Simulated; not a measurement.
C₂H₆Cl₂Sn (SMILES [CH3][Sn]([CH3])([Cl])[Cl]), singlet, geometry from GFN2-xTB (such geometries of metal compounds can be far from the true shape) (all electrons, no relativity). Base run: the program with B3LYP/STO-3G.

Geometry (Å):
```xyz
11

C      1.8027    -1.5189     0.1302
Sn    -0.0155    -0.2678    -0.0500
C     -1.9584    -1.1591    -0.6285
Cl     0.4540     1.4402    -1.5668
Cl    -0.3226     0.8226     1.9884
H      1.6473    -2.2589     0.9056
H      2.6306    -0.8708     0.3943
H      1.9961    -2.0013    -0.8200
H     -2.6856    -0.3584    -0.7022
H     -2.2618    -1.8687     0.1314
H     -1.8504    -1.6531    -1.5863
```
Charge 0, spin multiplicity 1.
All else is at the program's defaults.
Base energy -6954.74191 Eh.

Each row names what was changed in the base input (with any setting that the change needs).

```csv
change,ΔE vs base (kcal/mol),<S^2>
base,0.000,0.000
charge = 1; multiplicity = 4,356.3,3.761
charge = -1; multiplicity = 2; reference = restricted open-shell,118.1,0.750
charge = 0; multiplicity = 5; reference = restricted open-shell,352.0,6.000
reference = unrestricted,0.000,0.000
charge = 1; multiplicity = 2,194.0,0.755
charge = 0; multiplicity = 3,?,?
charge = 2; multiplicity = 1,?,0.000
charge = 0; multiplicity = 3; reference = restricted open-shell,?,2.000
charge = 1; multiplicity = 2; reference = restricted open-shell,194.4,0.750
charge = 0; multiplicity = 5,351.4,6.003
charge = -1; multiplicity = 2,117.8,0.752
```

### Question
Some entries are withheld; supply them.

### Answer

- charge = 0; multiplicity = 3, ΔE vs base (kcal/mol): 161.8
- charge = 0; multiplicity = 3, <S^2>: 2.008
- charge = 2; multiplicity = 1, ΔE vs base (kcal/mol): 540.8
- charge = 0; multiplicity = 3; reference = restricted open-shell, ΔE vs base (kcal/mol): 162.8

All states are at the same geometry, so the differences are vertical. Another spin state of an ion may lie lower. Anions depend strongly on diffuse functions, and one that lies above the neutral species isn't bound at this level. A row whose <S^2> is well above S(S+1) is a mixture of spin states.
